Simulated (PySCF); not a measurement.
Core binding energy against partial charge

Species: C₅H₁₄OP (charge +1).
Z-matrix (Å and degrees, PBE0-D3(BJ)/def2-SVP geometry), rows numbered from 1:
```
C 
C   1  1.5197
C   2  1.5235  1  112.72
C   3  1.5303  2  114.49  1  -174.72
P   4  1.8082  3  114.12  2   -57.12
C   5  1.8272  4  112.92  3  -166.92
O   6  1.3826  5  104.71  4  -180.00
H   1  1.1008  2  111.03  3    61.29
H   1  1.1011  2  111.40  3   -58.79
H   1  1.0987  2  111.15  3  -178.93
H   2  1.1047  1  109.77  3  -122.20
H   2  1.1079  1  108.79  3   122.19
H   3  1.1019  2  109.83  1   -54.87
H   3  1.1035  2  110.22  1    61.29
H   4  1.1034  3  111.65  2  -177.15
H   4  1.1039  3  111.70  2    62.91
H   5  1.4107  4  111.02  3   -46.06
H   5  1.4085  4  112.36  3    71.89
H   6  1.1087  5  106.82  4    57.54
H   6  1.1089  5  106.80  4   -57.56
H   7  0.9660  6  110.48  5  -179.98
```

Binding energies: delta-SCF UKS SCAN, pcX-2 on the ionised atom, pcseg-1 elsewhere, spin-free X2C in PySCF. Charges: PBE0/pcSseg-1 ground-state density, for the ionised atom.

```csv
atom,environment,C 1s (eV),Mulliken (e),IAO (e),Hirshfeld (e),ESP (e)
C1,methyl carbon,293.78,-0.262,-0.411,-0.102,-0.429
C2,chain CH2 carbon,294.46,-0.339,-0.248,-0.061,+0.156
C3,chain CH2 carbon,294.99,-0.237,-0.251,-0.051,+0.011
C4,sp3 carbon bound to phosphorus,296.08,-0.469,-0.458,-0.070,-0.458
C6,carbinol carbon (C–OH),297.63,-0.124,-0.222,+0.003,+0.045
```

**Question.** Give the correlation coefficient and slope of binding energy on charge for each scheme.

**Answer.** Hirshfeld: r = 0.86, slope 34.4 eV per e; Mulliken: r = 0.29, slope 3.5 eV per e; IAO: r = 0.27, slope 3.8 eV per e; ESP: r = 0.19, slope 1.0 eV per e. Hirshfeld charges have the highest r, on only 5 points.

**Question.** The point-charge model writes a binding energy as kq + V + constant, with V the potential of the other atoms' charges at the site. What does it give with the Mulliken charges?

**Answer.** V = Σ 14.40 eV Å × q/r over all other atoms: +6.54 eV at C1, +6.60 eV at C2, +5.71 eV at C3, +11.06 eV at C4, +7.72 eV at C6. Fitting binding energy − V to q gives k = 13.8 eV per e and leaves an rms residual of 0.65 eV, against 1.29 eV for the fit on q alone. The model has no term for differences in relaxation between sites.

The species carries charge +1, so core ionisation leaves charge +2. The structure is a single PBE0-D3(BJ)/def2-SVP conformer in the gas phase; no vibrational or solvent corrections.

Timing: of two timed runs behind this (inputs of 21 atoms), the shorter took 32 s of wall time and the longer 2.4 min, on one thread of Intel Xeon Platinum 8488C. For example: PBE0/pcSseg-1 NMR shielding, 32 s. The hosts were shared with other jobs.
